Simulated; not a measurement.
Program: an electronic-structure code.

Input:

```yaml
crystal:
  periodic: [false, false, false]
  atoms:
    - { symbol: B, position_ang: [-1.406473, 0.102511, -0.629213] }
    - { symbol: C, position_ang: [0.050309, -0.348771, -0.387362] }
    - { symbol: C, position_ang: [0.479253, -0.830962, 1.020223] }
    - { symbol: S, position_ang: [1.481594, 0.697754, 1.462349] }
    - { symbol: B, position_ang: [0.909276, 0.987957, -0.218645] }
    - { symbol: Cl, position_ang: [1.232508, 2.329606, -1.309706] }
    - { symbol: H, position_ang: [-1.792146, 0.318694, -1.749673] }
    - { symbol: H, position_ang: [-2.144441, 0.312645, 0.303401] }
    - { symbol: H, position_ang: [0.462257, -0.942306, -1.22164] }
    - { symbol: H, position_ang: [1.135008, -1.711903, 1.014811] }
    - { symbol: H, position_ang: [-0.341745, -0.972025, 1.736153] }
basis:
  gaussian: { orbitals: cc-pVDZ }
hamiltonian:
  xc: b3lyp
  dispersion: d4
neb:
  order_check: false
  images: 3
  f_tol: 0.05
  max_iterations: 8
  climbing: false
  final_atoms:
    - { symbol: B, position_ang: [-1.39187551, 0.06327783, -0.16226837] }
    - { symbol: C, position_ang: [0.28671716, -0.40564148, -0.79441053] }
    - { symbol: C, position_ang: [-0.31174856, -0.82014905, 0.54222361] }
    - { symbol: S, position_ang: [0.63715177, 0.43041107, 1.56756759] }
    - { symbol: B, position_ang: [0.9865223, 0.80979276, -0.40786735] }
    - { symbol: Cl, position_ang: [1.9306469, 2.16457061, -0.97826656] }
    - { symbol: H, position_ang: [-2.20144287, -0.45686649, -0.88653962] }
    - { symbol: H, position_ang: [-1.57254269, 1.19156335, 0.23499443] }
    - { symbol: H, position_ang: [0.19012257, -0.97591904, -1.71571627] }
    - { symbol: H, position_ang: [1.83578799, -0.21807234, 1.68412014] }
    - { symbol: H, position_ang: [-0.32393904, -1.83976722, 0.93686094] }
  initial_path: idpp
  relax_end_points: true
```

Run as:

```bash
$ dft run input.yaml --threads 2 --pin off --max-ram 3072MiB --backend cpu --events-out ev --progress --plain --runs-dir out
```

Question: What does the program answer?

Answer: The program refused the input.

```
Error: invalid value for `basis.gaussian`: such a run doesn't read neb.relax_end_points; remove what it names
```

Timing: the B3LYP-D4/cc-pVDZ path search behind this (11 atoms in its input) lasted 0.04 s of wall time on 2 threads of AMD EPYC 7R43 (Zen 3). The host was shared with other jobs. The program was a development build.
